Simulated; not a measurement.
Two members of one family (Oligo(thiazole), donor-acceptor), computed with an electronic-structure code in the gas phase. Binding counts from free atoms in the multiplicity of their measured ground term, without zero-point energy. Sets without diffuse functions give affinities that are too small. A dash marks a value that wasn't run or was left out as unsound. The structures are stationary points that may keep the symmetry of their start. Remarks come from the PBE and PBE0 runs and from stability tests at other levels; not every state was tested. A HOMO above zero means that the electron is unbound at that level and held by the basis, or that self-interaction error raises the level; the energy of removing that electron tells which.

First: CN(C)c1ncc(-c2ncc(-c3ncc(C#N)s3)s2)s1 (singlet, charge 0, PBE-D4/def2-SVP geometry).

Cartesian coordinates in Å:
```
C 2.845 0.847 5.044
N 2.062 1.361 3.932
C 1.992 2.794 3.738
C 1.607 0.505 2.979
N 1.695 -0.814 3.051
C 1.127 -1.399 1.968
C 0.582 -0.554 1.003
C -0.070 -0.937 -0.216
N -0.209 -2.193 -0.625
C -0.865 -2.261 -1.804
C -1.270 -1.047 -2.368
C -1.983 -0.870 -3.604
N -2.320 -1.869 -4.412
C -2.989 -1.425 -5.498
C -3.200 -0.045 -5.577
C -3.862 0.687 -6.588
N -4.419 1.288 -7.433
S -2.495 0.725 -4.170
S -0.778 0.262 -1.318
S 0.817 1.118 1.505
H 3.919 1.120 4.940
H 2.467 1.259 6.002
H 2.757 -0.255 5.054
H 2.016 3.299 4.723
H 2.836 3.184 3.123
H 1.040 3.070 3.238
H 1.102 -2.493 1.868
H -1.065 -3.229 -2.286
H -3.340 -2.131 -6.265
```

| level | HOMO (eV) | LUMO (eV) | gap (eV) | vertical IE (eV) | vertical EA (eV) | vertical triplet (eV) | binding per atom (eV) |
| --- | --- | --- | --- | --- | --- | --- | --- |
| PBE-D4/def2-SVP | -4.98 | -3.14 | 1.84 | – | – | – | 5.20 |
| PBE-D4/def2-TZVP | -5.06 | -3.26 | 1.81 | 6.89 | 1.51 | 1.70 | 5.13 |
| r2SCAN-D4/def2-TZVP | -5.20 | -3.22 | 1.98 | – | – | – | 4.89 |
| PBE0-D4/def2-SVP | -5.86 | -2.62 | 3.24 | – | – | – | 5.01 |
| PBE0-D4/def2-TZVP | -5.88 | -2.67 | 3.21 | 7.10 | 1.51 | 1.87 | 4.95 |

Remarks: HOMO above zero (-1 doublet).

Second: CN(C)c1ncc(-c2ncc(-c3ncc(-c4ncc(C#N)s4)s3)s2)s1 (singlet, charge 0, PBE-D4/def2-SVP geometry).

```xyz
35

C     3.612   -0.967    6.503
N     3.080   -1.373    5.210
C     2.979   -2.786    4.909
C     2.497   -0.448    4.404
N     2.489    0.856    4.635
C     1.860    1.524    3.639
C     1.340    0.761    2.593
C     0.643    1.234    1.433
N     0.355    2.510    1.201
C    -0.305    2.664    0.033
C    -0.563    1.501   -0.702
C    -1.244    1.411   -1.963
N    -1.747    2.452   -2.615
C    -2.331    2.077   -3.773
C    -2.304    0.710   -4.074
C    -2.857    0.073   -5.241
N    -3.488    0.727   -6.208
C    -3.905   -0.112   -7.182
C    -3.605   -1.466   -7.005
C    -3.914   -2.554   -7.853
N    -4.172   -3.454   -8.566
S    -2.739   -1.672   -5.497
S    -1.480   -0.140   -2.790
S     0.087    0.126    0.162
S     1.669   -0.941    2.906
H     3.668    0.136    6.527
H     2.958   -1.312    7.335
H     4.624   -1.396    6.649
H     3.100   -2.959    3.818
H     2.002   -3.222    5.225
H     3.789   -3.330    5.431
H     1.769    2.620    3.664
H    -0.619    3.659   -0.313
H    -2.799    2.816   -4.439
H    -4.447    0.274   -8.058
```

Task: Estimate the same table for the second.

Result: 
| level | HOMO (eV) | LUMO (eV) | gap (eV) | vertical IE (eV) | vertical EA (eV) | vertical triplet (eV) | binding per atom (eV) |
| --- | --- | --- | --- | --- | --- | --- | --- |
| PBE-D4/def2-SVP | -4.94 | -3.35 | 1.59 | – | – | – | 5.28 |
| PBE-D4/def2-TZVP | -5.02 | -3.46 | 1.56 | 6.66 | 1.90 | 1.51 | 5.21 |
| r2SCAN-D4/def2-TZVP | -5.15 | -3.43 | 1.72 | – | – | – | 4.96 |
| PBE0-D4/def2-SVP | -5.79 | -2.88 | 2.91 | – | – | – | 5.09 |
| PBE0-D4/def2-TZVP | -5.79 | -2.91 | 2.88 | 6.90 | 1.87 | 1.73 | 5.02 |

Wall time of the runs with 29 to 35 atoms in the input: PBE0-D4/def2-SVP single point (2 runs), 3.4 to 3.7 s each; PBE-D4/def2-SVP single point (2 runs), 4.2 to 4.6 s each; PBE-D4/def2-TZVP single point (8 runs), 5.5 to 18 s each; r2SCAN-D4/def2-TZVP single point (2 runs), 6.5 to 9 s each; PBE0-D4/def2-TZVP single point (8 runs), 7 to 26 s each; PBE-D4/def2-SVP relaxation (2 runs), 26 to 30 s each. They ran on one NVIDIA H100 GPU, with 2 threads of AMD EPYC 7R13. Launch command: `dft run in.yaml --threads 2 --pin off --events-out ev --progress --plain --max-ram 32768MiB --backend cuda --devices 0, --max-vram 18GiB`. Each time covers all that its run computed. The hosts and some GPUs were shared, so the times are rough. The program was a development build.
